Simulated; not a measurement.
Es3+, 96 electrons, occupied as [Rn] 5f10 (the NIST ground configuration). Calculated with a radial shooting solver on a logarithmic mesh with Libxc functionals: scalar-relativistic Kohn-Sham, PBE, spin-unpolarised, spherical densities, finite nucleus; Fermi nuclear charge, rms radius 5.85 fm (estimated from 0.836 A^(1/3) + 0.57 fm). Some entries of the table are withheld. Estimate them.

orbital  occ.  eigenvalue (eV)  r(max) (bohr)
1s          2              (1)       0.007065
2s          2        -26778.46        0.04297
2p          6        -21633.47        0.03757
3s          2        -6939.042         0.1223
3p          6        -5534.458         0.1269
3d         10        -4449.378         0.1042
4s          2        -1862.871         0.2713
4p          6        -1405.360         0.2936
4d         10              (2)         0.2960
4f         14        -571.4066         0.2536
5s          2        -448.9899         0.5531
5p          6        -302.7182         0.6186
5d         10        -161.8801         0.6901
6s          2         -86.8959          1.158
6p          6         -52.2639          1.400
5f         10              (3)            (4)

Answer. 
(1) 1s eigenvalue (eV): -139017.6
(2) 4d eigenvalue (eV): -992.0454
(3) 5f eigenvalue (eV): -33.8855
(4) 5f r(max) (bohr): 0.8408

Cost: the run behind this took 0.17 s on one thread (processor not recorded).
